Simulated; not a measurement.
Two structures of C₃H₁₀Si, closed shell, reached by relaxing down either side of one saddle point (PBE0-D4/def2-TZVP). Energies are electronic, without zero-point energy. Basis: def2-TZVPP and def2-QZVPP; cores frozen in the correlated methods. Extrapolation: Hartree–Fock as exp(−7.88 √X), correlation as X^−2.97. First:

```csv
atom,x (Å),y (Å),z (Å)
Si1,-2.0958,-0.9542,0.3004
H2,-2.1034,0.5283,0.2280
H3,-1.1998,-1.5047,-0.7469
H4,-3.4764,-1.4551,0.0636
H5,-1.6458,-1.3956,1.6432
C6,1.3702,-0.2087,0.9885
C7,1.0663,0.8557,0.2581
C8,1.0762,0.9047,-1.2299
H9,1.3435,-0.1807,2.0715
H10,1.6590,-1.1481,0.5264
H11,0.7812,1.7745,0.7674
H12,0.0877,1.1699,-1.6188
H13,1.7702,1.6696,-1.5919
H14,1.3669,-0.0555,-1.6598
```

Second:

Si1  (-1.233, -1.326, 0.339)
H2  (-0.326, 1.600, 0.581)
H3  (-1.191, -1.730, -1.092)
H4  (-1.420, -2.557, 1.155)
H5  (-2.419, -0.445, 0.533)
C6  (0.330, -0.431, 0.879)
C7  (0.523, 0.968, 0.296)
C8  (0.678, 0.983, -1.215)
H9  (0.302, -0.380, 1.973)
H10  (1.190, -1.065, 0.630)
H11  (1.406, 1.428, 0.752)
H12  (0.859, 1.994, -1.585)
H13  (1.518, 0.357, -1.530)
H14  (-0.217, 0.604, -1.718)
(Å)

Which bonds change from the first to the second?

C₃H₆ (C=CC) + SiH₄ → C₃H₁₀Si (CCC[SiH3]); bonds formed: Si1–C6, H2–C7; bonds broken: Si1–H2.

Give the saddle point's structure and its height above each. (An estimate is asked for; the value comes from the calculation.)

Computed: 2.221 eV above the first and 3.415 eV above the second (CCSD(T) at an estimated basis limit (MP2 extrapolated from triple and quadruple zeta, plus CCSD(T) − MP2 in triple zeta)).
Si1  (-1.320, -0.876, 0.425)
H2  (-1.225, 0.605, -0.136)
H3  (-0.790, -1.320, -0.921)
H4  (-2.442, -1.895, 0.507)
H5  (-1.537, -0.268, 1.785)
C6  (0.735, -0.537, 0.849)
C7  (0.435, 0.685, 0.225)
C8  (0.855, 0.940, -1.180)
H9  (0.847, -0.569, 1.925)
H10  (1.317, -1.263, 0.293)
H11  (0.202, 1.537, 0.856)
H12  (0.395, 1.836, -1.597)
H13  (1.943, 1.045, -1.233)
H14  (0.584, 0.077, -1.800)
(Å)

The T1 diagnostic stays at or below 0.018.

For scale, one of the runs: CCSD(T)/def2-TZVPP, 275 basis functions (an equivalent command: `dft run in.yaml --threads 4`). Time: 2.8 min of wall clock on 4 CPU threads; the host was shared. Peak host memory: 7.4 GiB.
